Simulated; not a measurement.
One change: `B[SiH](C)BF` becomes `B[SiH](C)CO`.

PBE0-D4/def2-TZVP geometries, multiplicity 1. Each molecule was computed in one conformer, which needn't be the lowest.

```json
{"property": "HOMO–LUMO gap (PBE/def2-TZVPP) / eV", "`B[SiH](C)BF`": "2.85"}
{"property": "LUMO energy (PBE0/def2-TZVPP) / eV", "`B[SiH](C)BF`": "-2.62"}
{"property": "HOMO–LUMO gap (ωB97M-V/def2-TZVPP) / eV", "`B[SiH](C)BF`": "8.99"}
{"property": "HOMO–LUMO gap (B3LYP/def2-TZVPP) / eV", "`B[SiH](C)BF`": "4.58"}
{"property": "HOMO–LUMO gap (PBE0/def2-TZVPP) / eV", "`B[SiH](C)BF`": "4.95"}
{"property": "HOMO energy (PBE/def2-TZVPP) / eV", "`B[SiH](C)BF`": "-6.39"}
```

Question: What does the change do to each property? (Best estimate.)

Answer: the program gave:
| property | `B[SiH](C)CO` | shift |
| --- | --- | --- |
| HOMO–LUMO gap (PBE/def2-TZVPP) / eV | 2.38 | -0.47 |
| LUMO energy (PBE0/def2-TZVPP) / eV | -2.44 | 0.18 |
| HOMO–LUMO gap (ωB97M-V/def2-TZVPP) / eV | 9.09 | 0.10 |
| HOMO–LUMO gap (B3LYP/def2-TZVPP) / eV | 4.42 | -0.16 |
| HOMO–LUMO gap (PBE0/def2-TZVPP) / eV | 4.84 | -0.11 |
| HOMO energy (PBE/def2-TZVPP) / eV | -5.81 | 0.58 |

With PBE0 the HOMO rises by 0.29 eV and the LUMO rises by 0.18 eV, so the gap narrows by about 0.11 eV. PBE moves the HOMO by 0.58 eV and ωB97M-V by 0.07 eV.

B3LYP here is the variant with VWN-RPA as its local correlation; programs differ in this.

Wall-clock times of runs on species here (12 to 14 atoms): PBE0-D4/def2-TZVPP single point (2 runs), 2.5 to 3.4 s each; B97M-V/def2-TZVPP single point, 6.5 s; wB97M-V/def2-TZVPP single point (2 runs), 9 to 14 s each; PBE0-D4/def2-TZVP relaxation (2 runs), 37 to 52 s each; PBE0-D4/def2-TZVP vibrational analysis, 2.5 min. They ran on 4 threads of AMD EPYC 9B14 or Arm Neoverse V1. The hosts were shared with other jobs. The program was a development build.
